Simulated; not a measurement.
Neutral radium, 88 electrons, occupied as [Rn] 7s2.

Method: Dirac Kohn-Sham, exchange-only PBE, spin-unpolarised, spherical densities, finite nucleus; Fermi nuclear charge, rms radius 5.7211 fm; computed with a radial shooting solver on a logarithmic mesh with Libxc functionals.

Energy parts (eV):
part                   energy
total              -681191.69
kinetic             815236.95
electron-nucleus  -1741639.81
Hartree             257077.51
exchange            -11866.35

Orbitals (lengths in bohr, moments of r in powers of bohr; r(max) is where P^2 peaks; r(90%) holds 90 % of the orbital's charge):
| orbital | occ. | eigenvalue (eV) | r(max) | <1/r> | r(90%) |
|---|---|---|---|---|---|
| 1s1/2 | 2 | -103900.5 | 0.008784 | 113.4 | 0.0269 |
| 2s1/2 | 2 | -19075.72 | 0.05190 | 28.42 | 0.0953 |
| 2p1/2 | 2 | -18381.05 | 0.03743 | 28.39 | 0.0829 |
| 2p3/2 | 4 | -15305.96 | 0.04586 | 21.65 | 0.0957 |
| 3s1/2 | 2 | -4729.760 | 0.1462 | 10.38 | 0.232 |
| 3p1/2 | 2 | -4411.281 | 0.1357 | 10.30 | 0.224 |
| 3p3/2 | 4 | -3711.343 | 0.1525 | 8.523 | 0.248 |
| 3d3/2 | 4 | -3193.521 | 0.1177 | 8.426 | 0.223 |
| 3d5/2 | 6 | -3048.338 | 0.1222 | 8.052 | 0.229 |
| 4s1/2 | 2 | -1158.800 | 0.3265 | 4.438 | 0.493 |
| 4p1/2 | 2 | -1016.776 | 0.3229 | 4.331 | 0.498 |
| 4p3/2 | 4 | -838.5828 | 0.3562 | 3.719 | 0.548 |
| 4d3/2 | 4 | -608.6129 | 0.3450 | 3.533 | 0.561 |
| 4d5/2 | 6 | -575.5077 | 0.3548 | 3.402 | 0.577 |
| 4f5/2 | 6 | -274.4654 | 0.3059 | 3.112 | 0.602 |
| 4f7/2 | 8 | -266.2353 | 0.3102 | 3.062 | 0.610 |
| 5s1/2 | 2 | -239.8005 | 0.6900 | 1.926 | 1.04 |
| 5p1/2 | 2 | -186.9077 | 0.7142 | 1.813 | 1.10 |
| 5p3/2 | 4 | -147.8146 | 0.7869 | 1.589 | 1.21 |
| 5d3/2 | 4 | -70.9073 | 0.8681 | 1.351 | 1.44 |
| 5d5/2 | 6 | -65.3635 | 0.8934 | 1.303 | 1.48 |
| 6s1/2 | 2 | -33.6740 | 1.522 | 0.7832 | 2.40 |
| 6p1/2 | 2 | -19.7384 | 1.690 | 0.6778 | 2.79 |
| 6p3/2 | 4 | -14.1591 | 1.901 | 0.5862 | 3.20 |
| 7s1/2 | 2 | -2.7042 | 4.109 | 0.2562 | 7.30 |

The highest occupied level is 7s1/2 at -2.704 eV. The electron density at the nucleus is 4.434e+06 e/bohr^3. For comparison, the ionisation energy in NIST's Atomic Spectra Database is 5.278 eV (measured). In exact Kohn-Sham theory the highest level is minus the ionisation energy, but local and semilocal functionals leave it too shallow, through self-interaction and a potential that decays too fast; potentials with the right tail come closer. Summed over all electrons, <r^2> = 114.3 bohr^2, which gives a Langevin (diamagnetic) susceptibility term of -90.6 x 10^-6 cm^3/mol.

Cost: the run behind this took 2.8 s of wall time on one thread (processor not recorded).
